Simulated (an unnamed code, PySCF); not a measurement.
Precursor series Zr Cl-CH3. All species are isolated molecules in the gas phase. One relaxed conformer stands for each flexible species; it need not be the lowest.

Quantity: redistribution energy (mixed species minus the weighted end members), in kcal/mol.

Level 1: frozen-core MP2/def2-TZVPP // BP86-D3(BJ)/def2-SVP (unnamed code)
Level 2: B3LYP/6-311+G** (LANL2DZ on Zr) // BP86-D3(BJ)/def2-SVP (PySCF)
Level 3: PBE/6-31G* (LANL2DZ on Zr) // BP86-D3(BJ)/def2-SVP (PySCF)
Level 4: SVWN5/6-31G* (LANL2DZ on Zr) // BP86-D3(BJ)/def2-SVP (PySCF)

```tsv
species	level 2	level 3	level 4
3 of 4 Cl replaced by CH3: [Zr(Cl)(CH3)3]	-3.73	-2.90	-2.71
2 of 4 Cl replaced by CH3: [Zr(Cl)2(CH3)2]	-5.88	-5.29	-5.38
```

What does level 1 give for each?


- 3 of 4 Cl replaced by CH3: [Zr(Cl)(CH3)3]: -3.09
- 2 of 4 Cl replaced by CH3: [Zr(Cl)2(CH3)2]: -5.00
